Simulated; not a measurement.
Q: All-electron atom: Th23+ in [Kr] 4d10 4f14 5s2 5p5 (the NIST ground configuration). All-electron calculation, Dirac Kohn-Sham, relativistic LDA (MacDonald-Vosko exchange, VWN5 correlation), spin-unpolarised, spherical densities, finite nucleus; open shells fill j = l - 1/2 first; Fermi nuclear charge, rms radius 5.7848 fm. Program: a radial shooting solver on a logarithmic mesh with Libxc functionals.

Spin-orbit splittings of the eigenvalues, e(l+1/2) - e(l-1/2), with zeta = 2 splitting/(2l+1) and mean radii in bohr:

| shell | occ. | splitting (eV) | zeta (eV) | <r> j=l-1/2 | <r> j=l+1/2 |
|---|---|---|---|---|---|
| 2p | 6 | 3381 | 2254 | 0.04768 | 0.05757 |
| 3p | 6 | 776.8 | 517.9 | 0.1434 | 0.1612 |
| 3d | 10 | 160.8 | 64.31 | 0.1390 | 0.1443 |
| 4p | 6 | 203.0 | 135.3 | 0.3295 | 0.3646 |
| 4d | 10 | 38.16 | 15.27 | 0.3609 | 0.3714 |
| 4f | 14 | 9.990 | 2.854 | 0.3590 | 0.3640 |
| 5p | 5 | 57.08 | 38.06 | 0.6790 | 0.7352 |
| 5d | 0 | ? | ? | 0.7778 | 0.7934 |

Estimate the 5d splitting.

A: 10.38 eV (zeta = 4.150 eV).

The run behind this took 0.16 s of wall time on one thread (processor not recorded).
